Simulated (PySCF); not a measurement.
Several molecules and their computed UV-vis stick spectra, shuffled. Method: TDDFT CAM-B3LYP/def2-SVPD, vertical, gas phase, core orbitals frozen in the response (PySCF 2.14.0, density-fitted response routines). Geometries: PBE0-D3(BJ)/def2-SVP; one conformer of each isolated species. Triplets are in the Tamm–Dancoff approximation. Atoms past krypton carry core potentials; spin–orbit coupling is left out.

A. `CO[Si](C)(OC)OC`
B. `BrBC#C`
C. `BrC1=C2NC=CC2=CC=C1`
D. `[PH3]->[Cu][I]`
E. `NC(=O)CS`

Lowest singlet levels (six at most, fewer where fewer were computed) with oscillator strengths:

1. 221 nm (f 0.003); 216 nm (f 0.001); 194 nm (f 0.030); 175 nm (f 0.019); 171 nm (f 0.010); 170 nm (f 0.012); T1 5.18 eV
2. 253 nm (f 0.092); 246 nm (f 0.083); 232 nm (f 0.000); 207 nm (f 0.000); 204 nm (f 0.000); 199 nm (f 0.664)
3. 261 nm (f 0.000); 259 nm (f 0.000 summed over 2 states); 248 nm (f 0.051 summed over 2 states); 240 nm (f 0.156); 228 nm (f 0.086 summed over 2 states); 214 nm (f 0.000 summed over 2 states); T1 4.56 eV
4. 292 nm (f 0.000); 269 nm (f 0.000); 236 nm (f 0.129); 194 nm (f 0.069); 185 nm (f 0.001); 175 nm (f 0.001); T1 3.93 eV
5. 162 nm (f 0.005); 159 nm (f 0.002); 159 nm (f 0.002); 148 nm (f 0.040); 147 nm (f 0.004 summed over 2 states); 144 nm (f 0.006 summed over 2 states); T1 7.47 eV

**Question.** Which spectrum belongs to which structure?

**Answer.** 1 = E, 2 = C, 3 = D, 4 = B, 5 = A.
- A: S1 at 7.66 eV, HOMO→LUMO (84%); Löwdin shares by element: HOMO oxygen 46%, carbon 18% or more (atoms not listed hold the other 36%); LUMO carbon 28% or more, silicon 17% (atoms not listed hold the other 55%); HOMO -9.41 and LUMO 1.09 eV.
- B: S1 at 4.24 eV, HOMO-1→LUMO (87%), HOMO→LUMO (10%); Löwdin shares by element: HOMO bromine 77%, carbon 11%, boron 9%; LUMO boron 38%, carbon 38%, bromine 16%; HOMO -9.67 and LUMO -1.44 eV; point group Cs, 2 of its 6 listed states under f = 0.0005.
- C: S1 at 4.90 eV, HOMO→LUMO (59%), HOMO-1→LUMO (25%), HOMO→LUMO+3 (8%); Löwdin shares by element: HOMO carbon 43% or more, nitrogen 11% (atoms not listed hold the other 46%); LUMO carbon 60% or more (atoms not listed hold the other 40%); HOMO -7.36 and LUMO 0.26 eV; point group Cs, 3 of its 6 listed states under f = 0.0005.
- D: S1 at 4.74 eV, HOMO-1/HOMO→LUMO/LUMO+1 (≥91%); for S1 the Löwdin share of copper is 9% in HOMO and 30% in LUMO; HOMO -7.55 and LUMO -0.10 eV; point group C3v, 5 of its 10 listed states under f = 0.0005.
- E: S1 at 5.61 eV, HOMO→LUMO+2 (33%), HOMO→LUMO (28%), HOMO-1→LUMO+2 (13%); Löwdin shares by element: HOMO sulfur 45%, oxygen 28%, carbon 16%; LUMO sulfur 48%, hydrogen 17% or more, carbon 17% (atoms not listed hold the other 18%); HOMO -8.61 and LUMO 0.63 eV.

A slash joins orbitals within 0.01 eV of each other, whose weights are summed (≥ marks a lower bound).

Run times: 5 timed runs behind this (TDDFT CAM-B3LYP/def2-SVPD; inputs of 6 to 20 atoms) took 40 s to 9.8 min of wall time each (median 98 s), on one thread of Arm Neoverse N1 (where recorded). Some hosts were shared with other jobs, which can slow a run.
